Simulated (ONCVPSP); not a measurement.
Pa: ONCV pseudisation with PBE, scalar-relativistic reference atom.

Input for ONCVPSP 4.0.1:

```
# ATOM AND REFERENCE CONFIGURATION
# atsym  z   nc   nv     iexc    psfile
  Pa 91.00   12    7        4      upf
#
#   n    l    f
    1    0    2.00
    2    0    2.00
    2    1    6.00
    3    0    2.00
    3    1    6.00
    3    2   10.00
    4    0    2.00
    4    1    6.00
    4    2   10.00
    4    3   14.00
    5    0    2.00
    5    1    6.00
    5    2   10.00
    5    3    2.00
    6    0    2.00
    6    1    6.00
    6    2    1.00
    7    0    1.50
    7    1    0.50
#
# PSEUDOPOTENTIAL AND OPTIMIZATION
# lmax
    3
#
#   l,   rc,      ep,       ncon, nbas, qcut
    0    2.20    0.00    4    8    5.30
    1    3.35    0.00    4    9    5.00
    2    1.40    0.00    4    9   12.50
    3    1.20    0.00    4    7    9.50
#
# LOCAL POTENTIAL
# lloc, lpopt,  rc(5),   dvloc0
    3    5    1.20    0.00
#
# VANDERBILT-KLEINMAN-BYLANDER PROJECTORs
# l, nproj, debl
    0    2    1.60
    1    2    1.60
    2    3    2.50
    3    0    0.40
#
# MODEL CORE CHARGE
# icmod, fcfact, rcfact
    3    2.50    1.70
#
# LOG DERIVATIVE ANALYSIS
# epsh1, epsh2, depsh
   -5.00    5.00    0.04
#
# OUTPUT GRID
# rlmax, drl
    6.00    0.01
#
# TEST CONFIGURATIONS
# ncnf
    4
# nvcnf
#   n    l    f
    7
    5    2   10.00
    5    3    2.00
    6    0    2.00
    6    1    6.00
    6    2    1.00
    7    0    2.00
    7    1    0.00
#
    7
    5    2   10.00
    5    3    2.00
    6    0    2.00
    6    1    6.00
    6    2    1.00
    7    0    1.00
    7    1    0.00
#
    7
    5    2   10.00
    5    3    2.00
    6    0    2.00
    6    1    6.00
    6    2    1.00
    7    0    0.00
    7    1    0.00
#
    7
    5    2   10.00
    5    3    2.00
    6    0    2.00
    6    1    6.00
    6    2    1.00
    7    0    1.00
    7    1    1.00
#
```

Command:

```bash
oncvpsp.x < Pa.dat > Pa.out
```

Output (shortened: citation, most of the input echo, consistency checks and plot data are left out):

```
ONCVPSP  (Optimized Norm-Conservinng Vanderbilt PSeudopotential)
scalar-relativistic version 4.0.1

#   n    l    f        energy (Ha)
    1    0    2.00    -4.1547106E+03
    2    0    2.00    -7.7357958E+02
    2    1    6.00    -6.4463289E+02
    3    0    2.00    -1.9457190E+02
    3    1    6.00    -1.5869449E+02
    3    2   10.00    -1.2715223E+02
    4    0    2.00    -4.9224920E+01
    4    1    6.00    -3.7506647E+01
    4    2   10.00    -2.5566911E+01
    4    3   14.00    -1.2846126E+01
    5    0    2.00    -1.0853343E+01
    5    1    6.00    -7.2617515E+00
    5    2   10.00    -3.4467705E+00
    5    3    2.00    -1.1106294E-01
    6    0    2.00    -1.7040728E+00
    6    1    6.00    -8.4850132E-01
    6    2    1.00    -1.0649844E-01
    7    0    1.50    -1.6863608E-01
    7    1    0.50    -5.4922704E-02

Reference configufation results
  iterations    28
  all-electron total energy (Ha)   -2.72058562D+04

Begin loop to  construct optimized pseudo wave functions
and semi-local pseudopoentials for all angular momenta

Calculating optimized projector #   1

 for l=   0

    Fraction of norm inside rc  0.916812
    Optimizing pswf for qcut=   5.30 a_B^-1,  ecut=  14.02 Ha
    Residual kinetic energy error=  1.27D-05 Ha

    Energy error per electron        Cutoff
         Ha          eV             Ha
         0.01000     0.27211        8.29
         0.00100     0.02721       10.60
         0.00010     0.00272       12.55
         0.00001     0.00027       15.10

Calculating optimized projector #   2

 for l=   0

    Fraction of norm inside rc  0.058419
    Optimizing pswf for qcut=   5.30 a_B^-1,  ecut=  14.02 Ha
    Residual kinetic energy error=  9.72D-06 Ha

    Energy error per electron        Cutoff
         Ha          eV             Ha
         0.01000     0.27211        6.82
         0.00100     0.02721        9.93
         0.00010     0.00272       12.09
         0.00001     0.00027       14.51

Calculating optimized projector #   1

 for l=   1

    Fraction of norm inside rc  0.976813
    Optimizing pswf for qcut=   4.99 a_B^-1,  ecut=  12.47 Ha
    Residual kinetic energy error=  8.79D-10 Ha

    Energy error per electron        Cutoff
         Ha          eV             Ha
         0.01000     0.27211        3.60
         0.00100     0.02721        4.82
         0.00010     0.00272        5.90
         0.00001     0.00027        6.68

Calculating optimized projector #   2

 for l=   1

    Fraction of norm inside rc  0.072691
    Optimizing pswf for qcut=   4.99 a_B^-1,  ecut=  12.47 Ha
    Residual kinetic energy error=  3.16D-09 Ha

    Energy error per electron        Cutoff
         Ha          eV             Ha
         0.01000     0.27211        2.34
         0.00100     0.02721        3.60
         0.00010     0.00272        4.76
         0.00001     0.00027        6.40

   Wellstate for l =  2  n =  7
     eigenvalue =   2.3935
     asymptotic potential =   2.8935
     half-point radius =  2.7419

Calculating optimized projector #   1

 for l=   2

    Fraction of norm inside rc  0.929048
    Optimizing pswf for qcut=  12.50 a_B^-1,  ecut=  78.14 Ha
    Residual kinetic energy error=  9.40D-09 Ha

    Energy error per electron        Cutoff
         Ha          eV             Ha
         0.01000     0.27211       36.32
         0.00100     0.02721       44.93
         0.00010     0.00272       52.67
         0.00001     0.00027       59.52

Calculating optimized projector #   2

 for l=   2

    Fraction of norm inside rc  0.036919
    Optimizing pswf for qcut=  12.50 a_B^-1,  ecut=  78.14 Ha
    Residual kinetic energy error=  3.36D-09 Ha

    Energy error per electron        Cutoff
         Ha          eV             Ha
         0.01000     0.27211       27.28
         0.00100     0.02721       36.73
         0.00010     0.00272       44.81
         0.00001     0.00027       51.66

Calculating optimized projector #   3

 for l=   2

    Fraction of norm inside rc  0.091069
    Optimizing pswf for qcut=  12.50 a_B^-1,  ecut=  78.14 Ha
    Residual kinetic energy error=  2.61D-08 Ha

    Energy error per electron        Cutoff
         Ha          eV             Ha
         0.01000     0.27211       32.11
         0.00100     0.02721       40.89
         0.00010     0.00272       47.83
         0.00001     0.00027       53.70

Calculating optimized projector #   1

 for l=   3

    Fraction of norm inside rc  0.364854
    Optimizing pswf for qcut=   9.52 a_B^-1,  ecut=  45.28 Ha
    Residual kinetic energy error=  3.05D-03 Ha

    Energy error per electron        Cutoff
         Ha          eV             Ha
         0.01000     0.27211       39.78
         0.00100     0.02721       70.39
         0.00010     0.00272      131.69
         0.00001     0.00027      152.51

Construct Vanderbilt / Kleinmman-Bylander projectors

B matrix Hermiticity error, ll=   0
   1   2    1.4632E-04

  Orthonormal projector coefficients  1.3308E+01  1.1460E+00

B matrix Hermiticity error, ll=   1
   1   2    3.7967E-05

  Orthonormal projector coefficients  8.9626E+00  4.4032E-01

B matrix Hermiticity error, ll=   2
   1   2    5.7444E-04
   1   3   -1.3667E-03
   2   3    1.7225E-04

  Orthonormal projector coefficients  6.0138E+00  2.0436E+00 -5.1007E-01

Model core correction analysis
  based on d2Exc/dn_idn_j

d2excae - all-electron derivatives

   -2.543674D-02   -1.298686D-02   -8.832728D-03   -4.330841D-03
   -9.564128D-04   -8.323364D-04   -2.920804D-04
   -1.298693D-02   -1.451360D-02   -1.611891D-02   -1.339668D-02
   -6.360550D-03   -3.540375D-03   -1.292456D-03
   -8.832574D-03   -1.611863D-02   -2.342874D-02   -1.868312D-02
   -5.117579D-03   -1.578884D-03   -8.176108D-04
   -4.330769D-03   -1.339636D-02   -1.868306D-02   -2.050094D-02
   -1.009338D-02   -3.306355D-03   -8.749411D-04
   -9.564045D-04   -6.360196D-03   -5.117374D-03   -1.009317D-02
   -1.689254D-02   -1.618733D-02   -8.854570D-03
   -8.323400D-04   -3.539653D-03   -1.578557D-03   -3.305398D-03
   -1.618503D-02   -2.280923D-02   -1.636664D-02
   -2.920813D-04   -1.291561D-03   -8.175875D-04   -8.744398D-04
   -8.848211D-03   -1.636137D-02   -2.461007D-02

d2excps - pseudofunction derivatives with no core correction

   -3.800111D-02   -1.669745D-02   -1.341010D-02   -8.304567D-03
   -1.670222D-03   -1.320468D-03   -5.590397D-04
   -1.669769D-02   -1.636255D-02   -1.799235D-02   -1.529770D-02
   -6.671989D-03   -3.661660D-03   -1.383804D-03
   -1.341009D-02   -1.799206D-02   -2.276892D-02   -1.869796D-02
   -5.370155D-03   -1.468300D-03   -7.581382D-04
   -8.304625D-03   -1.529747D-02   -1.869803D-02   -1.884528D-02
   -9.752985D-03   -3.425134D-03   -8.087104D-04
   -1.670255D-03   -6.671598D-03   -5.369957D-03   -9.752713D-03
   -1.710654D-02   -1.624167D-02   -8.844209D-03
   -1.320491D-03   -3.660920D-03   -1.467957D-03   -3.424168D-03
   -1.623940D-02   -2.284465D-02   -1.637705D-02
   -5.590496D-04   -1.382911D-03   -7.581137D-04   -8.082042D-04
   -8.837863D-03   -1.637179D-02   -2.460577D-02

rms 2nd derivative error    2.399372E-03

rmatch, rhocmatch    0.7793   28.1302

Teter function model core charge with specified parameters

d2excps - pseudofunction derivatives with core correction

   -2.481110D-02   -1.207306D-02   -1.022209D-02   -6.439684D-03
   -1.138842D-03   -9.433260D-04   -4.184303D-04
   -1.207309D-02   -1.382267D-02   -1.574194D-02   -1.398792D-02
   -6.579057D-03   -3.435350D-03   -1.290218D-03
   -1.022201D-02   -1.574175D-02   -2.039192D-02   -1.730191D-02
   -5.326775D-03   -1.257290D-03   -6.616031D-04
   -6.439654D-03   -1.398770D-02   -1.730190D-02   -1.802616D-02
   -9.725867D-03   -3.303416D-03   -7.519770D-04
   -1.138834D-03   -6.578671D-03   -5.326560D-03   -9.725569D-03
   -1.706957D-02   -1.623573D-02   -8.841696D-03
   -9.433273D-04   -3.434604D-03   -1.256935D-03   -3.302451D-03
   -1.623347D-02   -2.282136D-02   -1.636812D-02
   -4.184325D-04   -1.289322D-03   -6.615677D-04   -7.514673D-04
   -8.835349D-03   -1.636287D-02   -2.460175D-02

rms 2nd derivative error    8.614262E-04

Pseudoatom total energy -199.351916

Diagnostic tests using Vanderbilt-Kleinman-Bylander pseudopotentials
  1 or more projectors used as specified by nproj input data

   l    rcore       rmatch      e in        delta e   norm test  slope test

   0   2.2068511   2.2738558  -1.7040728   0.0000002   1.0001355   1.0001342
   0   2.2068511   2.2738558  -0.1686361   0.0000022   1.0000353   1.0000301

   1   3.3545300   3.4563808  -0.8485013   0.0000003   1.0001006   1.0000971
   1   3.3545300   3.4563808  -0.0549227   0.0000004   1.0000116   1.0000094

   2   1.4006399   1.4431663  -3.4467705  -0.0000125   1.0003419   1.0003619
   2   1.4006399   1.4431663  -0.1064984   0.0000241   1.0001771   1.0001448
   2   1.4006399   1.4431663   2.3935016   0.0002362   1.0005300   1.0005300

   3   1.2060824   1.2427017  -0.1110629   0.0000689   1.0000409   0.9998320

 Testing for bound ghosts
   n   l    E NL Schr. Eq   E Basis Diag.   E Cutoff

       0                      -12.219753     54.25  WARNING - GHOST(-)
   1   0       -1.704073       -1.703610     54.25
   2   0       -0.168634       -0.139443     54.25

       1                       -2.714517     35.38  WARNING - GHOST(-)
   2   1       -0.848501       -0.847584     35.38
   3   1       -0.054922       -0.043835     35.38

   3   2       -3.446783       -3.446781    283.67
   4   2       -0.106474        0.022465    283.67

 Testing for highly-localized positive-energy ghosts
       l    <radius>/rc     E Basis Diag.   E Cutoff

Test configuration 0

   n   l     f        eae           eps        diff
   1   0  2.0000-4154.71063611
   2   0  2.0000 -773.57958284
   2   1  6.0000 -644.63288874
   3   0  2.0000 -194.57189919
   3   1  6.0000 -158.69448778
   3   2 10.0000 -127.15223286
   4   0  2.0000  -49.22492040
   4   1  6.0000  -37.50664726
   4   2 10.0000  -25.56691083
   4   3 14.0000  -12.84612632
   5   0  2.0000  -10.85334297
   5   1  6.0000   -7.26175150
   5   2 10.0000   -3.44677051   -3.44678299   -1.25D-05
   5   3  2.0000   -0.11106294   -0.11099405    6.89D-05
   6   0  2.0000   -1.70407280   -1.70407261    1.86D-07
   6   1  6.0000   -0.84850132   -0.84850103    2.97D-07
   6   2  1.0000   -0.10649844   -0.10647437    2.41D-05
   7   0  1.5000   -0.16863608   -0.16863386    2.22D-06
   7   1  0.5000   -0.05492270   -0.05492234    3.66D-07

    Total energies and differences
      AE_ref= -2.72058562D+04  AE_tst= -2.72058562D+04  dif=  0.00D+00
      PS_ref= -1.99351916D+02  PS_tst= -1.99351916D+02  dif=  2.61D-12
      PSP excitation error= -2.61D-12

Test configuration 1

   n   l     f        eae           eps        diff
   1   0  2.0000-4154.68530992
   2   0  2.0000 -773.55449101
   2   1  6.0000 -644.60780147
   3   0  2.0000 -194.54688727
   3   1  6.0000 -158.66947650
   3   2 10.0000 -127.12722405
   4   0  2.0000  -49.19985823
   4   1  6.0000  -37.48158467
   4   2 10.0000  -25.54185322
   4   3 14.0000  -12.82108057
   5   0  2.0000  -10.82828321
   5   1  6.0000   -7.23668636
   5   2 10.0000   -3.42168886   -3.42182134   -1.32D-04
   5   3  2.0000   -0.08632579   -0.08628904    3.68D-05
   6   0  2.0000   -1.67849623   -1.67852322   -2.70D-05
   6   1  6.0000   -0.82314797   -0.82326513   -1.17D-04
   6   2  1.0000   -0.08694001   -0.08691536    2.47D-05
   7   0  2.0000   -0.15294154   -0.15294167   -1.21D-07

    Total energies and differences
      AE_ref= -2.72058562D+04  AE_tst= -2.72059121D+04  dif= -5.59D-02
      PS_ref= -1.99351916D+02  PS_tst= -1.99407848D+02  dif= -5.59D-02
      PSP excitation error=  2.59D-05

Test configuration 2

   n   l     f        eae           eps        diff
   1   0  2.0000-4154.90484182
   2   0  2.0000 -773.77307623
   2   1  6.0000 -644.82640850
   3   0  2.0000 -194.76509858
   3   1  6.0000 -158.88768961
   3   2 10.0000 -127.34542134
   4   0  2.0000  -49.41815197
   4   1  6.0000  -37.69987797
   4   2 10.0000  -25.76012630
   4   3 14.0000  -13.03931303
   5   0  2.0000  -11.04646966
   5   1  6.0000   -7.45489924
   5   2 10.0000   -3.63992666   -3.64007677   -1.50D-04
   5   3  2.0000   -0.30351934   -0.30358066   -6.13D-05
   6   0  2.0000   -1.89764800   -1.89781547   -1.67D-04
   6   1  6.0000   -1.04214808   -1.04214924   -1.15D-06
   6   2  1.0000   -0.28714305   -0.28708489    5.82D-05
   7   0  1.0000   -0.33524932   -0.33523361    1.57D-05

    Total energies and differences
      AE_ref= -2.72058562D+04  AE_tst= -2.72056700D+04  dif=  1.86D-01
      PS_ref= -1.99351916D+02  PS_tst= -1.99165590D+02  dif=  1.86D-01
      PSP excitation error= -1.04D-04

Test configuration 3

   n   l     f        eae           eps        diff
   1   0  2.0000-4155.16060262
   2   0  2.0000 -774.02761036
   2   1  6.0000 -645.08096444
   3   0  2.0000 -195.01908054
   3   1  6.0000 -159.14167013
   3   2 10.0000 -127.59939485
   4   0  2.0000  -49.67216155
   4   1  6.0000  -37.95387320
   4   2 10.0000  -26.01408743
   4   3 14.0000  -13.29321723
   5   0  2.0000  -11.30010344
   5   1  6.0000   -7.70848227
   5   2 10.0000   -3.89339336   -3.89341784   -2.45D-05
   5   3  2.0000   -0.55399868   -0.55407131   -7.26D-05
   6   0  2.0000   -2.15114601   -2.15138624   -2.40D-04
   6   1  6.0000   -1.29344653   -1.29325261    1.94D-04
   6   2  1.0000   -0.51443198   -0.51425685    1.75D-04

    Total energies and differences
      AE_ref= -2.72058562D+04  AE_tst= -2.72052355D+04  dif=  6.21D-01
      PS_ref= -1.99351916D+02  PS_tst= -1.98730880D+02  dif=  6.21D-01
      PSP excitation error= -2.53D-04

Test configuration 4

   n   l     f        eae           eps        diff
   1   0  2.0000-4154.73479366
   2   0  2.0000 -773.60351303
   2   1  6.0000 -644.65681226
   3   0  2.0000 -194.59575534
   3   1  6.0000 -158.71834297
   3   2 10.0000 -127.17608595
   4   0  2.0000  -49.24882759
   4   1  6.0000  -37.53055440
   4   2 10.0000  -25.59081283
   4   3 14.0000  -12.87001674
   5   0  2.0000  -10.87724378
   5   1  6.0000   -7.28565359
   5   2 10.0000   -3.47068249   -3.47055707    1.25D-04
   5   3  2.0000   -0.13455284   -0.13444359    1.09D-04
   6   0  2.0000   -1.72844337   -1.72840874    3.46D-05
   6   1  6.0000   -0.87253887   -0.87241581    1.23D-04
   6   2  1.0000   -0.12467060   -0.12464877    2.18D-05
   7   0  1.0000   -0.18282624   -0.18282232    3.92D-06
   7   1  1.0000   -0.06578668   -0.06578239    4.29D-06

    Total energies and differences
      AE_ref= -2.72058562D+04  AE_tst= -2.72057986D+04  dif=  5.77D-02
      PS_ref= -1.99351916D+02  PS_tst= -1.99294205D+02  dif=  5.77D-02
      PSP excitation error= -2.66D-05
```

Note: ghosts flagged at negative energy: s at -332.5 eV, p at -73.9 eV; no localised positive-energy state flagged. A true bound ghost makes a file unfit for plane-wave use.

The run took about 9.1 s on one core of a shared server CPU.
